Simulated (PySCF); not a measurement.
**Correlation energy of Po⁸²⁺ (polonium, charge +82)**

1s2, closed-shell 1S. Calculation: PySCF 2.14, in an uncontracted even-tempered set (15 s from 280 bohr⁻², ratio 2.2; 7 p from 420 bohr⁻², ratio 2.4; 4 d from 1300 bohr⁻², ratio 2.4; 3 f from 1900 bohr⁻², ratio 2.4; 3 g from 2800 bohr⁻², ratio 2.4); no relativity, point nucleus. Frozen: nothing; 2 electrons correlated; the 11 highest virtual orbitals of each spin left out.

With two correlated electrons CCSD is exact within the correlated space (frozen core and kept virtual orbitals).

```csv
level,correlation energy (mhartree)
CCSD,-45.85
```

Diagnostics: T1 = 3.0e-07, D1 = 0.0000, largest double amplitude 0.000.

A non-relativistic calculation at this Z misses sizeable relativistic shifts.

Cost of the coupled-cluster step: roughly 2.5 core-seconds, for 2 correlated electrons.

Iterations:

```
CC2 = 0
CCSD nocc = 1, nmo = 93
frozen orbitals [93, 94, 95, 96, 97, 98, 99, 100, 101, 102, 103]
max_cycle = 100
direct = 0
conv_tol = 1e-08
conv_tol_normt = 1e-06
diis_space = 8
diis_start_cycle = 0
Init t2, MP2 energy = -7003.65369297124  E_corr(MP2) -0.0457097920321646
Init E_corr(CCSD) = -0.0457097920321646
cycle = 1  E_corr(CCSD) = -0.0458512873148695  dE = -0.000141495283  norm(t1,t2) = 7.58807e-06
cycle = 2  E_corr(CCSD) = -0.0458521851790732  dE = -8.97864204e-07  norm(t1,t2) = 5.2659e-08
cycle = 3  E_corr(CCSD) = -0.0458521879805235  dE = -2.80145039e-09  norm(t1,t2) = 3.98085e-10
CCSD converged
E(CCSD) = -7003.653835367192  E_corr = -0.04585218798052355
```

At this charge a non-relativistic calculation is a model, useful for the Z dependence of the correlation energy.
